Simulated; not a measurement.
Input (B3LYP-D3(BJ)/def2-TZVP):

Input:
```yaml
crystal:
  periodic: [false, false, false]
  atoms:
    - {symbol: Zn, position_ang: [-0.01772636, 0.24591856, 0.03203790]}
    - {symbol: O, position_ang: [1.25076630, -0.10120851, -1.08535797]}
    - {symbol: H, position_ang: [1.88368861, 0.45168465, -1.58313784]}
    - {symbol: O, position_ang: [-1.23145536, -0.49057805, 1.01301332]}
    - {symbol: H, position_ang: [-1.91048406, -0.14426424, 1.62387253]}
basis:
  gaussian:
    orbitals: def2-TZVP
hamiltonian:
  xc: b3lyp
  dispersion: d3bj
total_charge: 1
magnetization: {spin_polarized: true, initial_magnetization: 1}
relax: {f_tol: 0.002, max_steps: 150}
```

Output:

```
Functional definition: B3LYP
integrals: 0.04 GiB planned
915 factors; their error is unknown
mean field: 0.57 GiB planned
mean field evaluation 1: about -52497.1420 eV, gradient 1.2e2 eV
mean field evaluation 2: about -52296.8241 eV, gradient 2.6e2 eV
mean field evaluation 4: about -52538.4061 eV, gradient 2.2e1 eV
mean field evaluation 8: about -52539.8834 eV, gradient 2.6e-1 eV
mean field evaluation 16: about -52539.9486 eV, gradient 1.6e-4 eV
mean field evaluation 32: about -52539.9391 eV, gradient 1.4e0 eV
mean field -52539.94856623 eV, -1930.8074969529 hartree, gradient 1.9e-5 eV, S^2 0.763950; 4 other end points of the search recorded, 0 dependent functions left out
the calculation of the forces begins
reference -52539.94877540 eV, -1930.8075046394 hartree; 24, 23 occupied and 98, 99 virtual orbitals, 915 factors
relax step   1: F+E_penalty+E_count = -52540.04482674 eV  Δ(F+E_penalty+E_count) = +0.000e0 eV  max|allowed force component| = 1.286e0 eV/Å  Δτ_max = 0.0000 Å  (80 SCF iters, accepted)
these checks for a lower state are left out or cut short: starts, cluster_reference, orbital_swaps, neighbouring_geometries, increment
integrals: 0.04 GiB planned
915 factors; their error is unknown
mean field: 0.57 GiB planned
mean field -52540.07165030 eV, -1930.8120202087 hartree, gradient 2.3e-5 eV, S^2 0.764163; 0 other end points of the search recorded, 0 dependent functions left out
the calculation of the forces begins
reference -52540.07186025 eV, -1930.8120279245 hartree; 24, 23 occupied and 98, 99 virtual orbitals, 915 factors
relax step   2: F+E_penalty+E_count = -52540.16706446 eV  Δ(F+E_penalty+E_count) = -1.222e-1 eV  max|allowed force component| = 6.821e-1 eV/Å  Δτ_max = 0.0826 Å  (42 SCF iters, accepted)
these checks for a lower state are left out or cut short: starts, cluster_reference, orbital_swaps, neighbouring_geometries, increment
integrals: 0.04 GiB planned
915 factors; their error is unknown
mean field: 0.57 GiB planned
mean field -52540.19138371 eV, -1930.8164203307 hartree, gradient 1.5e-5 eV, S^2 0.764304; 0 other end points of the search recorded, 0 dependent functions left out
the calculation of the forces begins
reference -52540.19159425 eV, -1930.8164280678 hartree; 24, 23 occupied and 98, 99 virtual orbitals, 915 factors
relax step   3: F+E_penalty+E_count = -52540.28613062 eV  Δ(F+E_penalty+E_count) = -1.191e-1 eV  max|allowed force component| = 2.722e-1 eV/Å  Δτ_max = 0.2000 Å  (48 SCF iters, accepted)
these checks for a lower state are left out or cut short: starts, cluster_reference, orbital_swaps, neighbouring_geometries, increment
integrals: 0.04 GiB planned
915 factors; their error is unknown
mean field: 0.57 GiB planned
mean field -52540.21286695 eV, -1930.8172098249 hartree, gradient 1.0e-5 eV, S^2 0.764353; 0 other end points of the search recorded, 0 dependent functions left out
the calculation of the forces begins
reference -52540.21307778 eV, -1930.8172175729 hartree; 24, 23 occupied and 98, 99 virtual orbitals, 915 factors
relax step   4: F+E_penalty+E_count = -52540.30757546 eV  Δ(F+E_penalty+E_count) = -2.144e-2 eV  max|allowed force component| = 6.827e-2 eV/Å  Δτ_max = 0.0585 Å  (41 SCF iters, accepted)
these checks for a lower state are left out or cut short: starts, cluster_reference, orbital_swaps, neighbouring_geometries, increment
integrals: 0.04 GiB planned
915 factors; their error is unknown
mean field: 0.56 GiB planned
mean field evaluation 64: about -52540.2231 eV, gradient 1.1e-5 eV
mean field -52540.22311612 eV, -1930.8175864751 hartree, gradient 1.1e-5 eV, S^2 0.764339; 0 other end points of the search recorded, 0 dependent functions left out
the calculation of the forces begins
reference -52540.22332698 eV, -1930.8175942242 hartree; 24, 23 occupied and 98, 99 virtual orbitals, 915 factors
relax step   5: F+E_penalty+E_count = -52540.31793005 eV  Δ(F+E_penalty+E_count) = -1.035e-2 eV  max|allowed force component| = 7.385e-2 eV/Å  Δτ_max = 0.0487 Å  (42 SCF iters, accepted)
these checks for a lower state are left out or cut short: starts, cluster_reference, orbital_swaps, neighbouring_geometries, increment
integrals: 0.04 GiB planned
915 factors; their error is unknown
mean field: 0.56 GiB planned
mean field -52540.22786366 eV, -1930.8177609438 hartree, gradient 9.0e-6 eV, S^2 0.764405; 0 other end points of the search recorded, 0 dependent functions left out
the calculation of the forces begins
reference -52540.22807511 eV, -1930.8177687147 hartree; 24, 23 occupied and 98, 99 virtual orbitals, 915 factors
relax step   6: F+E_penalty+E_count = -52540.32284067 eV  Δ(F+E_penalty+E_count) = -4.911e-3 eV  max|allowed force component| = 1.964e-1 eV/Å  Δτ_max = 0.0718 Å  (44 SCF iters, accepted)
these checks for a lower state are left out or cut short: starts, cluster_reference, orbital_swaps, neighbouring_geometries, increment
integrals: 0.04 GiB planned
915 factors; their error is unknown
mean field: 0.56 GiB planned
mean field -52540.22895688 eV, -1930.8178011190 hartree, gradient 1.0e-5 eV, S^2 0.764369; 0 other end points of the search recorded, 0 dependent functions left out
the calculation of the forces begins
reference -52540.22916827 eV, -1930.8178088874 hartree; 24, 23 occupied and 98, 99 virtual orbitals, 915 factors
relax step   7: F+E_penalty+E_count = -52540.32393924 eV  Δ(F+E_penalty+E_count) = -1.099e-3 eV  max|allowed force component| = 1.036e-2 eV/Å  Δτ_max = 0.0029 Å  (44 SCF iters, accepted)
these checks for a lower state are left out or cut short: starts, cluster_reference, orbital_swaps, neighbouring_geometries, increment
integrals: 0.04 GiB planned
915 factors; their error is unknown
mean field: 0.56 GiB planned
mean field -52540.22884805 eV, -1930.8177971195 hartree, gradient 2.5e-5 eV, S^2 0.764368; 0 other end points of the search recorded, 0 dependent functions left out
the calculation of the forces begins
reference -52540.22905942 eV, -1930.8178048874 hartree; 24, 23 occupied and 98, 99 virtual orbitals, 915 factors
relax step   8: F+E_penalty+E_count = -52540.32385338 eV  Δ(F+E_penalty+E_count) = +8.587e-5 eV  max|allowed force component| = 1.119e-2 eV/Å  Δτ_max = 0.0063 Å  (46 SCF iters, rejected (line search))
these checks for a lower state are left out or cut short: starts, cluster_reference, orbital_swaps, neighbouring_geometries, increment
integrals: 0.04 GiB planned
915 factors; their error is unknown
mean field: 0.56 GiB planned
mean field -52540.22895735 eV, -1930.8178011363 hartree, gradient 9.6e-6 eV, S^2 0.764367; 0 other end points of the search recorded, 0 dependent functions left out
the calculation of the forces begins
reference -52540.22916873 eV, -1930.8178089043 hartree; 24, 23 occupied and 98, 99 virtual orbitals, 915 factors
relax step   9: F+E_penalty+E_count = -52540.32395646 eV  Δ(F+E_penalty+E_count) = -1.722e-5 eV  max|allowed force component| = 3.124e-3 eV/Å  Δτ_max = 0.0031 Å  (45 SCF iters, accepted)
these checks for a lower state are left out or cut short: starts, cluster_reference, orbital_swaps, neighbouring_geometries, increment
integrals: 0.04 GiB planned
915 factors; their error is unknown
mean field: 0.56 GiB planned
mean field evaluation 96: about -52540.2290 eV, gradient 3.4e-5 eV
mean field -52540.22896412 eV, -1930.8178013853 hartree, gradient 2.7e-5 eV, S^2 0.764367; 0 other end points of the search recorded, 0 dependent functions left out
the calculation of the forces begins
reference -52540.22917550 eV, -1930.8178091531 hartree; 24, 23 occupied and 98, 99 virtual orbitals, 915 factors
relax step  10: F+E_penalty+E_count = -52540.32396019 eV  Δ(F+E_penalty+E_count) = -3.732e-6 eV  max|allowed force component| = 6.068e-5 eV/Å  Δτ_max = 0.0008 Å  (34 SCF iters, accepted)
integrals: 0.04 GiB planned
915 factors; their error is unknown
mean field: 0.56 GiB planned
mean field evaluation 128: about -52540.2170 eV, gradient 1.5e0 eV
mean field -52540.22896412 eV, -1930.8178013853 hartree, gradient 2.9e-5 eV, S^2 0.764367; 5 other end points of the search recorded, 0 dependent functions left out
the calculation of the forces begins
reference -52540.22917550 eV, -1930.8178091531 hartree; 24, 23 occupied and 98, 99 virtual orbitals, 915 factors
Total energy: -52540.32417157 eV, -1930.8213001943 hartree
Atom 0 at     0.005215    -0.208782    -0.025134 Å, force     0.000002    -0.000061    -0.000006 eV/Å
Atom 1 at     1.362859    -0.131325    -1.183866 Å, force     0.000057     0.000032     0.000045 eV/Å
Atom 2 at     1.767776     0.710444    -1.462511 Å, force    -0.000035    -0.000001    -0.000040 eV/Å
Atom 3 at    -1.338693    -0.555527     1.099827 Å, force    -0.000059     0.000038    -0.000038 eV/Å
Atom 4 at    -1.822367     0.146742     1.572112 Å, force     0.000036    -0.000008     0.000038 eV/Å
Dipole moment:    -0.030614     0.600179     0.075269 e Å
```

The spin state was set by rule; other spins were not relaxed.
